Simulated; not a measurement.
Reactions of C2H7NSi (`C[SiH]1CN1`).

Calculated with an electronic-structure code (gas phase, PBE0-D4/def2-TZVP geometries, no zero-point term in ΔE). CCSD(T)/CBS adds triple-zeta CCSD(T) − MP2 to the extrapolated MP2 energy (def2 sets, frozen cores). This one scheme is used for every species. DFT in def2-TZVPP. For Ge outer-core shells are correlated without core-valence functions, which leaves a few kJ/mol of doubt a bond. Scalar relativity is left out up to krypton. Each species was taken in one conformer, which may not be the lowest.

| reaction | CCSD(T)/CBS(def2) (kcal/mol) |
| --- | --- |
| `C[SiH]1CN1` + H₂O → `O[SiH]1CN1` + CH₄ | -25.5 |
| `C[SiH]1CN1` → `N/C=C/[SiH3]` | ? |
| `C[SiH]1CN1` → `N=CC[SiH3]` | 2.1 |
| `C[SiH]1CN1` + H₂S → `S[SiH]1CN1` + CH₄ | -16.5 |
| `C[SiH]1CN1` + `BN` → `BN[SiH]1CN1` + CH₄ | ? |
| `C[SiH]1CN1` + H–F → `F[SiH]1CN1` + CH₄ | -32.9 |
| `C[SiH]1CN1` → `C=C(N)[SiH3]` | 4.5 |
| `C[SiH]1CN1` → `CC[Si]N` | -14.1 |
| `C[SiH]1CN1` + `CN[BH][GeH3]` → `[GeH3][SiH]1CN1` + `CBNC` | -5.1 |
| `C[SiH]1CN1` → `C=N[SiH2]C` | ? |

Q: Fill in the missing values. (Best estimate.)

A: the program gave: `C[SiH]1CN1` → `N/C=C/[SiH3]`: +0.4 kcal/mol; `C[SiH]1CN1` + `BN` → `BN[SiH]1CN1` + CH₄: -14.2 kcal/mol; `C[SiH]1CN1` → `C=N[SiH2]C`: -12.8 kcal/mol.

Largest T1 diagnostic: 0.013, for `CN[BH][GeH3]`.

Wall-clock times of runs on species here (2 to 12 atoms): PBE0-D4/def2-TZVPP single point (18 runs), 0.15 to 4.4 s each; PBE0-D4/def2-TZVP vibrational analysis (15 runs), 0.8 s to 4.2 min each. They ran on 2 to 4 threads of various AMD EPYC, Arm Neoverse and Intel Xeon processors (where recorded). Some hosts were shared with other jobs. The program was a development build.
